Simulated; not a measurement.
Bh2+, configuration [Rn] 5f14 7s(up 0.5, down 0.5) 6d(up 3.75, down 0.25) (fractional occupations, a model configuration).

Calculated with a radial shooting solver on a logarithmic mesh with Libxc functionals: scalar-relativistic Kohn-Sham, r2SCAN, spin-polarised, spherical densities, finite nucleus; meta-GGA in the generalised Kohn-Sham scheme; Fermi nuclear charge, rms radius 5.97 fm (estimated from 0.836 A^(1/3) + 0.57 fm).

Energy parts (Ry):
total: -82968.1801
kinetic: 105828.8662
electron-nucleus: -217412.3746
Hartree: 29864.2926
exchange-correlation: -1248.9644

Orbitals (lengths in bohr, moments of r in powers of bohr; <r^-3> diverges for s and p1/2):
orbital	occ.	eigenvalue (Ry)	<r^-3>
1s up	1	-12498.87	-
1s down	1	-12498.87	-
2s up	1	-2492.554	-
2s down	1	-2492.544	-
2p up	3	-1931.839	93310
2p down	3	-1931.830	93310
3s up	1	-661.3333	-
3s down	1	-661.3326	-
3p up	3	-510.2533	24110
3p down	3	-510.2523	24110
3d up	5	-409.0673	2256
3d down	5	-409.0619	2256
4s up	1	-185.2058	-
4s down	1	-185.1998	-
4p up	3	-136.1092	6860
4p down	3	-136.1053	6859
4d up	5	-97.37624	601.7
4d down	5	-97.37042	601.7
4f up	7	-60.09633	140.3
4f down	7	-60.09018	140.3
5s up	1	-46.53014	-
5s down	1	-46.51009	-
5p up	3	-30.55775	1854
5p down	3	-30.54224	1852
5d up	5	-16.77646	141.4
5d down	5	-16.76463	141.3
5f up	7	-4.10187	21.51
5f down	7	-4.06894	21.72
6s up	1	-8.69484	-
6s down	1	-8.62722	-
6p up	3	-4.73512	317.0
6p down	3	-4.57220	331.7
6d up	3.75	-1.68088	12.99
6d down	0.25	-1.45536	13.00
7s up	0.5	-1.74585	-
7s down	0.5	-1.56123	-

The highest occupied level is 6d down at -19.801 eV. The density falls to 0.001 e/bohr^3 at r = 4.02 bohr.

Timing: the calculation behind this took 0.32 s of wall time on one thread (processor not recorded).
